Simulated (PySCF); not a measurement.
CH3BCl2 (SMILES CB(Cl)Cl), singlet, geometry from GFN2-xTB. Base run: PBE/6-31G run with PySCF.

The PySCF input:
```python
from pyscf import gto, scf, dft, solvent

mol = gto.M(
    atom='''
B    -0.20108501    0.16361280   -0.16112342
Cl    1.41904673   -0.06628085   -0.69366466
Cl   -0.67274080   -0.55528024    1.32610956
C    -1.21620893    1.01107967   -1.02709883
H    -2.19280592    1.10677641   -0.56127869
H    -1.35866108    0.56186831   -2.00919821
H    -0.83305510    2.01335184   -1.21287611
''',
    basis='6-31g',
    verbose=4,
)

mf = dft.RKS(mol)
mf.xc = 'pbe'
mf.kernel()
mf.analyze()
```

Each row names what was changed in the base input (with any setting that the change needs).

```tsv
change	ΔE vs base (kJ/mol)	dipole (D)	HOMO-LUMO gap (eV)
base	0.00	1.62	5.53
model = IEF-PCM; solvent = tetrahydrofuran; vdw_scale = 1.1	-6.93	2.00	5.67
model = ddCOSMO; solvent = tetrahydrofuran	-4.26	1.89	5.65
model = IEF-PCM; solvent = tetrahydrofuran; vdw_scale = 1.4	-3.03	1.85	5.61
model = IEF-PCM; solvent = tetrahydrofuran; lebedev_order = 11	-5.04	1.94	5.65
model = COSMO; solvent = tetrahydrofuran	-5.03	1.93	5.65
model = IEF-PCM; solvent = tetrahydrofuran	-5.13	1.94	5.65
model = IEF-PCM; solvent = tetrahydrofuran; r_probe = 0.5	-2.24	1.81	5.59
model = IEF-PCM; solvent = tetrahydrofuran; vdw_scale = 1.0	-9.77	2.05	5.70
model = SS(V)PE; solvent = tetrahydrofuran	-5.07	1.94	5.65
model = IEF-PCM; solvent = acetonitrile	-6.10	2.01	5.67
model = IEF-PCM; solvent = dimethylsulfoxide	-6.17	2.01	5.67
```

The base is the gas phase, so ΔE is the electrostatic part of solvation at a fixed geometry, without cavity and dispersion terms.
